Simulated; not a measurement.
Reactions of ClF2Sb (`[F][Sb]([F])[Cl]`).

Calculated with an electronic-structure code (gas phase, PBE0-D4/def2-TZVP geometries, no zero-point term in ΔE). CCSD(T)/CBS is the MP2 limit (def2-TZVPP, def2-QZVPP) plus CCSD(T) − MP2 in def2-TZVPP, frozen cores. This one scheme is used for every species, atoms too. Functionals use def2-TZVPP. Open shells (•) are unrestricted, without spin–orbit coupling. Spin–orbit coupling would lower the free atoms: a little for Cl, F. Elements past krypton have def2 core potentials. Bonds to Sb are less sure, by a few kJ/mol each and by 10 to 20 or more in all where they break to atoms, as the def2 sets lack core-valence functions. One conformer a species, not always the lowest.

| reaction | ωB97M-V (kcal/mol) | PBE0-D4 (kcal/mol) | r2SCAN-D4 (kcal/mol) | B97M-V (kcal/mol) | CCSD(T)/CBS(def2) (kcal/mol) |
| --- | --- | --- | --- | --- | --- |
| `[F][Sb]([F])[Cl]` + `C#C[SiH](C)OC` → `C[O][Sb]([F])[F]` + `C#C[SiH](C)Cl` | 7.6 | 8.0 | 8.1 | 8.3 | 6.9 |
| `[F][Sb]([F])[Cl]` + `[CH3][Al]([SiH3])[SiH3]` → `[F][Sb]([F])[SiH3]` + `[CH3][Al]([SiH3])[Cl]` | -20.5 | -18.3 | -18.7 | -17.5 | -19.5 |
| `[F][Sb]([F])[Cl]` + HCl → `[F][Sb]([Cl])[Cl]` + H–F | -2.4 | -4.7 | -2.5 | -1.0 | -3.8 |
| `[F][Sb]([F])[Cl]` + H₂O → `[OH][Sb]([F])[F]` + HCl | 7.9 | 9.7 | 8.8 | 8.4 | 8.5 |
| `[F][Sb]([F])[Cl]` → F• + `[F][Sb][Cl]`• | 112.0 | 109.6 | 112.8 | 114.7 | 116.1 |
| `[F][Sb]([F])[Cl]` + H₂ → `[F][SbH][F]` + HCl | 20.6 | 20.7 | 22.9 | 21.0 | 21.5 |
| `[F][Sb]([F])[Cl]` → Cl• + 2 F• + Sb• | 288.6 | 284.4 | 291.1 | 299.3 | 293.1 |

Largest T1 diagnostic: 0.016, for `[F][Sb][Cl]`•.

Wall times of runs on species here (2 to 14 atoms): CCSD(T)/def2-QZVPP single point (6 runs), 0.15 s to 5.1 min each on 2 to 3 threads, plus one NVIDIA H100 GPU for 2 of the runs; PBE0-D4/def2-TZVP vibrational analysis (15 runs), 0.15 s to 2.1 min each on 2 to 4 threads, plus one NVIDIA H100 GPU for 2 of the runs. They ran on various AMD EPYC and Arm Neoverse processors (where recorded). Some hosts and some GPUs were shared, and the program was a development build.
